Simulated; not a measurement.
Reactions of `N[Si](F)(F)Cl`.

Calculated with an electronic-structure code (gas phase, PBE0-D4/def2-TZVP geometries, no zero-point term in ΔE). CBS: MP2 limit from def2 TZ/QZ plus the TZ coupled-cluster correction, frozen cores. This one scheme is used for every species. Functionals use def2-TZVPP. For Ge, Mg outer-core shells are correlated without core-valence functions, which leaves a few kJ/mol of doubt a bond. Scalar relativity is left out up to krypton. One conformer a species, not always the lowest.

```json
{"reaction": "`N[Si](F)(F)Cl` + `N[CH2][GeH3]` → `N[SiH](F)Cl` + `N[CH](F)[GeH3]`", "CCSD(T)/CBS(def2) (kcal/mol)": "48.8"}
{"reaction": "`N[Si](F)(F)Cl` + `N[SiH2][S][GeH2][NH2]` → `N[SiH2]S[Si](N)(F)F` + `[NH2][GeH2][Cl]`", "CCSD(T)/CBS(def2) (kcal/mol)": "0.8"}
{"reaction": "`N[Si](F)(F)Cl` + `[NH2][Mg][Cl]` → `N[Si](N)(F)Cl` + `[F][Mg][Cl]`", "CCSD(T)/CBS(def2) (kcal/mol)": "?"}
{"reaction": "`N[Si](F)(F)Cl` + `N[SiH](O)Cl` → `N[SiH](O)[Si](N)(F)F` + Cl₂", "CCSD(T)/CBS(def2) (kcal/mol)": "97.2"}
```

Task: Fill in the missing values. (An estimate is asked.)

Result: The calculation gave: `N[Si](F)(F)Cl` + `[NH2][Mg][Cl]` → `N[Si](N)(F)Cl` + `[F][Mg][Cl]`: -10.8 kcal/mol.

Largest T1 diagnostic: 0.012, for `N[SiH](O)[Si](N)(F)F`.

Wall-clock times of runs on species here: PBE0-D4/def2-TZVP vibrational analysis (8 runs), 4.2 s to 2.3 min each. They ran on 2 to 4 threads of various AMD EPYC, Arm Neoverse and Intel Xeon processors (where recorded). Some shared hosts; development build.
